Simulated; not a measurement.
Values are calculated unless marked as measured or tabulated.
Species: S+. Configuration: [He] 2s2 2p4 3s2 3p5 (not the ground configuration).

Code: a radial shooting solver on a logarithmic mesh with Libxc functionals. Model: non-relativistic Kohn-Sham, PBE, spin-unpolarised, spherical densities, point nucleus.

Energy parts (hartree):
total: -384.80821
kinetic: 384.33377
electron-nucleus: -897.46904
Hartree: 151.54356
exchange-correlation: -23.21651

Orbitals (lengths in bohr, moments of r in powers of bohr; <r^-3> diverges for s and p1/2):
orbital  occ.  eigenvalue (hartree)      <r^4>   <1/r>  <r^-3>
1s          2             -91.22735  0.0004143   15.57       -
2s          2              -9.73630     0.1113   3.190       -
2p          4              -7.90799    0.09346   3.114   90.60
3s          2              -1.23149      10.08  0.9487       -
3p          5              -0.79392      16.79  0.8440   9.268

The highest occupied level is 3p at -21.604 eV. Summed over all electrons, <r^2> = 21.74 bohr^2, which gives a Langevin (diamagnetic) susceptibility term of -17.2 x 10^-6 cm^3/mol. Virial ratio -V/T = 2.00123. The density falls to 0.001 e/bohr^3 at r = 3.52 bohr. The electron density at the nucleus is 2704 e/bohr^3.

Time and hardware: the calculation behind this took 0.05 s of wall time on one thread (processor not recorded).
